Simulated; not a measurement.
All-electron atom: the uranium ion U3+ in [Rn] 6d1 7s1 7p1 (not the ground configuration).

All-electron calculation, non-relativistic Kohn-Sham, PBE, spin-polarised, spherical densities, point nucleus; open shells are filled with parallel spins first (spin-orbit coupling, left out, can overturn this in heavy ions); relativity is left out, which matters for an element this heavy. Program: a radial shooting solver on a logarithmic mesh with Libxc functionals.

Energy parts (eV):
part                       energy
total                  -698382.69
kinetic                 698244.86
electron-nucleus      -1652547.54
Hartree                 267705.82
exchange-correlation    -11785.83

Orbitals (lengths in bohr, moments of r in powers of bohr; <r^-3> diverges for s and p1/2):
1s up: occ. 1; eigenvalue (eV) -100499.7; <r> 0.01644; <1/r> 91.44
1s down: occ. 1; eigenvalue (eV) -100499.7; <r> 0.01644; <1/r> 91.44
2s up: occ. 1; eigenvalue (eV) -17465.77; <r> 0.06880; <1/r> 21.68
2s down: occ. 1; eigenvalue (eV) -17465.73; <r> 0.06880; <1/r> 21.68
2p up: occ. 3; eigenvalue (eV) -16898.63; <r> 0.05801; <1/r> 21.73; <r^-3> 28130
2p down: occ. 3; eigenvalue (eV) -16898.59; <r> 0.05801; <1/r> 21.73; <r^-3> 28130
3s up: occ. 1; eigenvalue (eV) -4435.580; <r> 0.1713; <1/r> 8.535
3s down: occ. 1; eigenvalue (eV) -4435.551; <r> 0.1713; <1/r> 8.535
3p up: occ. 3; eigenvalue (eV) -4158.458; <r> 0.1625; <1/r> 8.500; <r^-3> 6365
3p down: occ. 3; eigenvalue (eV) -4158.428; <r> 0.1625; <1/r> 8.500; <r^-3> 6365
3d up: occ. 5; eigenvalue (eV) -3640.816; <r> 0.1408; <1/r> 8.450; <r^-3> 1158
3d down: occ. 5; eigenvalue (eV) -3640.778; <r> 0.1408; <1/r> 8.450; <r^-3> 1158
4s up: occ. 1; eigenvalue (eV) -1152.991; <r> 0.3656; <1/r> 3.863
4s down: occ. 1; eigenvalue (eV) -1152.945; <r> 0.3656; <1/r> 3.863
4p up: occ. 3; eigenvalue (eV) -1025.217; <r> 0.3651; <1/r> 3.787; <r^-3> 1641
4p down: occ. 3; eigenvalue (eV) -1025.167; <r> 0.3651; <1/r> 3.787; <r^-3> 1641
4d up: occ. 5; eigenvalue (eV) -787.1130; <r> 0.3614; <1/r> 3.636; <r^-3> 273.7
4d down: occ. 5; eigenvalue (eV) -787.0562; <r> 0.3614; <1/r> 3.636; <r^-3> 273.7
4f up: occ. 7; eigenvalue (eV) -457.6530; <r> 0.3484; <1/r> 3.398; <r^-3> 70.21
4f down: occ. 7; eigenvalue (eV) -457.5952; <r> 0.3484; <1/r> 3.399; <r^-3> 70.21
5s up: occ. 1; eigenvalue (eV) -287.4855; <r> 0.7522; <1/r> 1.799
5s down: occ. 1; eigenvalue (eV) -287.3519; <r> 0.7522; <1/r> 1.799
5p up: occ. 3; eigenvalue (eV) -237.8514; <r> 0.7831; <1/r> 1.713; <r^-3> 395.2
5p down: occ. 3; eigenvalue (eV) -237.7181; <r> 0.7830; <1/r> 1.713; <r^-3> 395.2
5d up: occ. 5; eigenvalue (eV) -150.9138; <r> 0.8652; <1/r> 1.522; <r^-3> 55.61
5d down: occ. 5; eigenvalue (eV) -150.7624; <r> 0.8648; <1/r> 1.523; <r^-3> 55.64
6s up: occ. 1; eigenvalue (eV) -72.2025; <r> 1.583; <1/r> 0.8198
6s down: occ. 1; eigenvalue (eV) -71.4572; <r> 1.576; <1/r> 0.8239
6p up: occ. 3; eigenvalue (eV) -56.6952; <r> 1.728; <1/r> 0.7466; <r^-3> 79.66
6p down: occ. 3; eigenvalue (eV) -55.8213; <r> 1.718; <1/r> 0.7515; <r^-3> 81.00
6d up: occ. 1; eigenvalue (eV) -32.8283; <r> 2.175; <1/r> 0.5876; <r^-3> 8.522
6d down: occ. 0; eigenvalue (eV) -31.6195; <r> 2.149; <1/r> 0.5955; <r^-3> 8.812
7s up: occ. 1; eigenvalue (eV) -24.7998; <r> 3.291; <1/r> 0.3847
7s down: occ. 0; eigenvalue (eV) -23.0035; <r> 3.247; <1/r> 0.3907
7p up: occ. 1; eigenvalue (eV) -20.2687; <r> 3.662; <1/r> 0.3455; <r^-3> 17.69

The highest occupied level is 7p up at -20.269 eV. The configuration is held as typed, so some empty levels lie below it. Virial ratio -V/T = 2.00020.

Timing: the calculation behind this took 0.26 s of wall time on one thread (processor not recorded).
